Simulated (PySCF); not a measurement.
**Broadened absorption spectrum of Cu(IH)Me**

Species: Cu(IH)Me, C₄H₇CuN₂ (singlet state).
Geometry (PBE0-D3(BJ)/def2-SVP, Å), atoms numbered from 1 in this order:
```xyz
14
C4H7CuN2 angstrom
Cu     0.0035    0.0020   -1.5241
C      0.0090   -0.0141    0.3957
N     -0.1357   -1.0628    1.2387
C     -0.0918   -0.6960    2.5665
C      0.0910    0.6504    2.5729
N      0.1473    1.0276    1.2485
H     -0.2630   -2.0074    0.9000
H     -0.1899   -1.4033    3.3847
H      0.1824    1.3511    3.3976
H      0.2775    1.9747    0.9183
C     -0.0097    0.0286   -3.4503
H     -1.0364   -0.0015   -3.8599
H      0.5299   -0.8323   -3.8865
H      0.4665    0.9392   -3.8587
```

Method: PySCF 2.14.0, density-fitted response routines, TDDFT CAM-B3LYP/def2-SVPD, vertical, gas phase, core orbitals frozen in the response.

Each state is given a Gaussian of 0.5 eV full width at half maximum, with ε(max) = 2.175×10⁸ f / Δν̃ (Δν̃ the width in cm⁻¹). The width is an assumption, not a result. The curve ends short of the highest state used, and states not computed would add to its high-energy end.

```csv
λ (nm),ε (L mol⁻¹ cm⁻¹)
238.3,9082
244.4,7929
250.5,6071
256.5,5106
262.6,4833
268.7,4415
274.7,3563
280.8,2593
286.9,1944
293.0,1740
299.0,1802
305.1,1876
311.2,1795
317.2,1543
323.3,1186
329.4,823
335.5,521
341.5,307
347.6,167
353.7,85
359.7,41
365.8,19
371.9,8
378.0,4
```

Q: Locate the maxima and give the states behind the curve.

A: 305 nm (4.06 eV), ε about 1900, made up of S1 (95%) (ε in L mol⁻¹ cm⁻¹; maxima over ε = 5, shares over 10%). At its high-energy end, 5.20 eV, the curve is still rising (ε about 9100, from S8). The states used: S1 4.03 eV (f 0.034); S2 4.65 eV (f 0.073); S3 4.72 eV (f 0.0017); S4 4.91 eV (f 0.0010); S5 4.92 eV (f 0.0015); S6 4.94 eV (f 0.012); S7 5.16 eV (f 0.0019); S8 5.22 eV (f 0.156); S9 5.50 eV (f 0.0000); S10 5.60 eV (f 0.0010); S11 5.63 eV (f 0.0000); S12 5.64 eV (f 0.0086); S13 5.67 eV (f 0.0004); S14 5.73 eV (f 0.0008); S15 5.80 eV (f 0.012).

Q: On this curve, what absorbance would a 10⁻⁵ mol/L sample give at 280 nm over a 1 cm path?

A: 280 nm is 4.428 eV, where ε is about 2700 L mol⁻¹ cm⁻¹, so A = ε c l ≈ 0.027 (Beer–Lambert, with the gas-phase spectrum and the assumed width).

Q: Coming from long wavelengths, where does ε first pass 100 L mol⁻¹ cm⁻¹?

A: At about 352 nm (3.52 eV), 0.51 eV below S1.

Q: What would ε be at 4.06 eV, the highest of these maxima, with half the width (0.25 eV)?

A: About 3480 L mol⁻¹ cm⁻¹ against 1880, a factor of about 1.9; a lone state at its own centre would give exactly 2.

The vertical ionisation energy (ΔSCF) is 7.18 eV, 1.38 eV above S15.

Timing: the TDDFT CAM-B3LYP/def2-SVPD run behind this (14 atoms in its input) took 2.1 min of wall time on one thread of Arm Neoverse V1, with a peak memory of 1.2 GiB. The host was shared with other jobs, which can slow a run.
